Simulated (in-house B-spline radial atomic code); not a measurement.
Atomic self-consistent-field run: the astatine ion At⁹⁺. Level of theory: scalar-relativistic (X2C) HSE06, spin-polarised, spherical fractional occupations, exact exchange averaged over the configuration, Fermi nucleus of rms radius 5.53912 fm; calculated with an all-electron radial atomic-structure program (B-spline basis).

Command:
```bash
python run_scf.py task.json out
```
Settings (nuclear radius in fm, mass in u):
```
Z                85
configuration    [Xe] 4f14 5d8
hamiltonian      x2c
method           hse06
spin_polarised   True
nucleus          fermi
rms_radius       5.53912
atomic_mass      209.98715
speed_of_light   137.035999084
exact_exchange   averaged over the configuration
```

Output (hartree, bohr):
```
 radial grid: 65 intervals, B-splines of order 8, outer radius 14.9485 bohr

 iter        energy (Eh)    residual
    1      -22839.905057    1.08e+00
    2      -22848.648204    4.21e-01
    3      -22851.574525    9.55e-02
    4      -22851.679240    3.11e-02
    5      -22851.692143    9.62e-03
    6      -22851.693211    1.36e-03
    7      -22851.693237    2.59e-04
    8      -22851.693238    5.86e-06
    9      -22851.693238    7.37e-07

 total energy                    -22851.69324
 kinetic                           26979.4896
 electron-nucleus                 -57795.1828
 Hartree                            8380.0004
 exact exchange                     -101.3312
 exchange-correlation               -314.6692

 orbital      occ     eigenvalue          <r>       <r^2>       <1/r>       r_max
 1s up      1.000     -3521.4668    0.0143949 0.000295533     121.208    0.008267
 1s down    1.000     -3521.4669    0.0143949 0.000295532     121.208    0.008267
 2s up      1.000      -643.8269    0.0633594  0.00482415     28.6984     0.05411
 2s down    1.000      -643.8126    0.0633589  0.00482409     28.6988     0.05411
 2p up      3.000      -551.5904     0.058101   0.0041492     22.3025      0.0448
 2p down    3.000      -551.5774    0.0581003  0.00414911     22.3027      0.0448
 3s up      1.000      -161.5291     0.165211   0.0313814     10.2361      0.1534
 3s down    1.000      -161.5236     0.165207   0.0313797     10.2362      0.1534
 3p up      3.000      -135.1144     0.167401   0.0326247     8.56198      0.1537
 3p down    3.000      -135.1081     0.167396   0.0326223     8.56213      0.1537
 3d up      5.000      -107.9129     0.152757   0.0273087     7.84508      0.1256
 3d down    5.000      -107.9010     0.152762     0.02731     7.84478      0.1256
 4s up      1.000       -42.1575     0.363024    0.148865     4.28191       0.344
 4s down    1.000       -42.1430      0.36306    0.148887     4.28094       0.344
 4p up      3.000       -33.4098     0.386658    0.169978      3.6755      0.3628
 4p down    3.000       -33.3960     0.386671    0.169972      3.6748      0.3628
 4d up      5.000       -23.2340      0.40572    0.189807      3.2692      0.3687
 4d down    5.000       -23.2157     0.405796    0.189856     3.26812      0.3688
 5s up      1.000       -11.8379     0.784736    0.687718     1.80296      0.7366
 5s down    1.000       -11.7515     0.782947    0.684798     1.80958      0.7352
 5p up      3.000        -9.2316     0.875975    0.859461     1.53879      0.8134
 5p down    3.000        -9.1233     0.874741    0.857491     1.54278      0.8118
 4f up      7.000       -12.2699     0.416421    0.205431     2.88784      0.3278
 4f down    7.000       -12.2539     0.415898    0.204771     2.88995      0.3278
 5d up      5.000        -6.1237      1.04131     1.22406     1.25498      0.9401
 5d down    3.000        -6.0412      1.04325     1.22978     1.25421      0.9397
```

Cost of the run: 2 s on 1 thread of Arm Neoverse V1, with other jobs on the host.

One-electron X2C: radii and densities carry no picture-change correction, so inner-shell <1/r> comes out high (for 1s by about 2 % at Z = 33, 5 % at 54, 10 % at 75, 30 % at 118) and <r> low.
